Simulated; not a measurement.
Reactions of C₃H₉InO (`CC(C)[O][InH2]`).

Computed with an electronic-structure code on PBE0-D4/def2-TZVP structures; ΔE is electronic, products minus reactants. CCSD(T)/CBS adds triple-zeta CCSD(T) − MP2 to the extrapolated MP2 energy (def2 sets, frozen cores). This one scheme is used for every species. DFT in def2-TZVPP. Triplets are unrestricted, without spin–orbit coupling. Elements past krypton have def2 core potentials. For Br, Ga, In outer-core shells are correlated without core-valence functions, which leaves a few kJ/mol of doubt a bond. Scalar relativity is left out up to krypton. One conformer a species, not always the lowest.

```
                                                                    reaction  PBE-D4 (kJ/mol)  HF/CBS(def2) (kJ/mol)  ωB97M-V (kJ/mol)  ωB97X-V (kJ/mol)  CCSD(T)/CBS(def2) (kJ/mol)
                                 `CC(C)[O][InH2]` + H₂ → `CC[O][InH2]` + CH₄              -48                    -68               -49               -49                         -46
                       `CC(C)[O][InH2]` + `CBS` → `[CH3][InH2]` + `CC(C)OBS`              -57                    -72               -67               -63                         -57
 `CC(C)[O][InH2]` + `B[SiH2]C[SiH3]` → `B[SiH2][CH2][InH2]` + `CC(C)O[SiH3]`              -26                    -43               -39               -35                         -38
                        `CC(C)[O][InH2]` → `[CH2]` (triplet) + `CC[O][InH2]`              459                    307               458               466                         458
`CC(C)[O][InH2]` + `[NH2][AlH][Br]` → `[CH3][Al]([NH2])[Br]` + `CC[O][InH2]`              -30                    -23               -28               -25                         -26
                `CC(C)[O][InH2]` + `[SiH3]S` → `CC(C)S[SiH3]` + `[OH][InH2]`              -30                    -11               -27               -24                         -29
         `CC(C)[O][InH2]` + `C#[C][AlH2]` → `C#[C][InH2]` + `CC(C)[O][AlH2]`              -57                    -80               -71               -69                         -61
 `CC(C)[O][InH2]` + `[SiH3][GaH][Cl]` → `[SiH3][InH2]` + `CC(C)[O][GaH][Cl]`              -28                    -38               -35               -35                         -28
                `CC(C)[O][InH2]` + `CC(C)BS` → `C[CH](C)[InH2]` + `CC(C)OBS`              -49                    -58               -55               -51                         -50
                                        `CC(C)[O][InH2]` → `CC[O][InH][CH3]`              -12                     -4                -9                -8                         -13
```

Largest T1 diagnostic: 0.017, for `[OH][InH2]`.

Wall-clock times of runs on species here (2 to 15 atoms): PBE0-D4/def2-TZVPP single point (25 runs), 0.05 to 25 s each on 2 to 4 threads, plus one NVIDIA H100 GPU for 5 of the runs; B97M-V/def2-TZVPP single point (20 runs), 0.15 to 18 s each on 2 to 4 threads, plus one NVIDIA H100 GPU for 2 of the runs; CCSD(T)/def2-TZVPP single point (25 runs), 0.1 s to 17 min each on 2 to 4 threads, plus one NVIDIA H100 GPU for 8 of the runs; PBE0-D4/def2-TZVP vibrational analysis (20 runs), 0.15 s to 10 min each on 2 to 4 threads, plus one NVIDIA H100 GPU for 2 of the runs. They ran on various AMD EPYC and Arm Neoverse processors (where recorded). Some hosts and some GPUs were shared, and the program was a development build.
